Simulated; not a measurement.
Results of a calculation; reference values are marked as such.
Species: Zn4+. Configuration: [Ne] 3s2 3p4 3d8 4s2 (not the ground configuration). Level of theory: scalar-relativistic Kohn-Sham, PBE, spin-unpolarised, spherical densities, finite nucleus; Fermi nuclear charge, rms radius 3.9283 fm (a radial shooting solver on a logarithmic mesh with Libxc functionals).

Unscreened Slater integrals over Kohn-Sham orbitals (eV). Empty in this configuration: 4p.

| integral | value |
|---|---|
| F0(4s,4s) | 14.030 |
| F0(4s,3d) | 17.627 |
| G2(4s,3d) | 1.7662 |
| F0(4s,3p) | 17.743 |
| G1(4s,3p) | 1.3894 |
| F0(4s,3s) | 17.795 |
| G0(4s,3s) | 1.0226 |
| F0(4s,4p) | 13.248 |
| G1(4s,4p) | 8.9933 |
| F0(3d,3d) | 34.853 |
| F2(3d,3d) | 16.744 |
| F4(3d,3d) | 10.546 |
| F0(3d,3p) | 35.368 |
| F2(3d,3p) | 17.081 |
| G1(3d,3p) | 20.753 |
| G3(3d,3p) | 12.861 |
| F0(3d,3s) | 35.806 |
| G2(3d,3s) | 15.897 |
| F0(3d,4p) | 16.097 |
| F2(3d,4p) | 3.9395 |
| G1(3d,4p) | 1.3992 |
| G3(3d,4p) | 1.3087 |
| F0(3p,3p) | 36.217 |
| F2(3p,3p) | 18.219 |
| F0(3p,3s) | 36.644 |
| G1(3p,3s) | 24.299 |
| F0(3p,4p) | 16.192 |
| F2(3p,4p) | 3.7486 |
| G0(3p,4p) | 0.98193 |
| G2(3p,4p) | 1.1600 |
| F0(3s,3s) | 37.120 |
| F0(3s,4p) | 16.230 |
| G1(3s,4p) | 1.1068 |
| F0(4p,4p) | 12.605 |
| F2(4p,4p) | 6.7324 |

Derived for the open shells (J is the average intra-shell exchange parameter used in DFT+U). 3p: J = F2/5 = 3.644 eV; in LS coupling 1D lies 6 F2/25 = 4.372 eV above 3P. 3d: Racah B = F2/49 - 5 F4/441 = 0.2221 eV, C = 35 F4/441 = 0.8370 eV, C/B = 3.77, F4/F2 = 0.630, J = (F2 + F4)/14 = 1.949 eV.

Time and hardware: the run behind this took 0.1 s of wall time on one thread (processor not recorded).
